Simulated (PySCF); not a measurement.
# Db⁸⁶⁺: ionisation energy

Db⁸⁶⁺ [Ar] 3d1 [3d3/2^1, M_J = 3/2] → Db⁸⁷⁺ [Ar], as a difference of total energies. Calculation: PySCF 2.14, in an uncontracted even-tempered set (14 s from 38 bohr⁻², ratio 2.8; 13 p from 50 bohr⁻², ratio 2.8; 8 d from 50 bohr⁻², ratio 2.8; 3 f from 150 bohr⁻², ratio 3); the two-component X2C-1e Hamiltonian. Correlated levels: [Ne] frozen; the 68 highest virtual spinors dropped. "Screened" scales the spin-orbit matrix elements by Boettger's factors to mimic the two-electron term; Breit and QED terms are absent.

```json
{"method": "GHF (spin-free)", "ionisation energy (eV)": "12473.1"}
{"method": "GMP2 (spin-free)", "ionisation energy (eV)": "12472.9"}
{"method": "GHF (screened spin-orbit)", "ionisation energy (eV)": "12708.1"}
{"method": "GMP2 (screened spin-orbit)", "ionisation energy (eV)": "12708.0"}
```

Breit and QED terms and the two-electron picture change are absent.

The spin-free rows lack the spin-orbit shift.

For comparison: 12700 ± 240 eV (theoretical estimate listed by NIST; NIST Atomic Spectra Database, ionization energies).
